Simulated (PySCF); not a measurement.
Unrelated species, one level of theory. The calculation used TDDFT B3LYP/def2-SVPD, vertical, gas phase, core orbitals frozen in the response in PySCF 2.14.0, density-fitted response routines. Geometries: GFN2-xTB; one conformer of each isolated species. Triplets are in the Tamm–Dancoff approximation. 'Strongest' means the level of largest summed f among the lowest 8 singlets; it needn't be the same kind of state in each.

Task: Rank by computed energy of the strongest computed level, lowest first.
A. `C(CC=C=C[SiH](Cl)Cl)#N`
B. `C=CS[SiH2]SC`
C. `P(C(F)(F)C(F)(F)F)=C=O`
D. `CCS(=O)CC`

Result: B (5.57 eV), D (6.40 eV), C (6.73 eV), A (6.93 eV).

```csv
SMILES,strongest (eV),gap (eV),α (au),LUMO (eV),HOMO (eV),f (S1),S1 mainly
C=CS[SiH2]SC,5.57,5.89,110.5,-0.52,-6.41,0.002,H→L (79%)
CCS(=O)CC,6.40,6.62,77.7,0.19,-6.43,0.071,H→L (96%)
O=C=PC(F)(F)C(F)(F)F,6.73,4.38,68.2,-3.07,-7.45,0.001,H→L (100%)
N#CCC=C=C[SiH](Cl)Cl,6.93,6.43,115.2,-1.30,-7.73,0.001,H→L (97%)
```

H and L stand for HOMO and LUMO.

Run times: 4 timed runs behind this (TDDFT B3LYP/def2-SVPD; inputs of 10 to 16 atoms) needed 28 to 68 s of wall time each, on one thread of Arm Neoverse V1 (where recorded). Some hosts were shared with other jobs, which can slow a run.
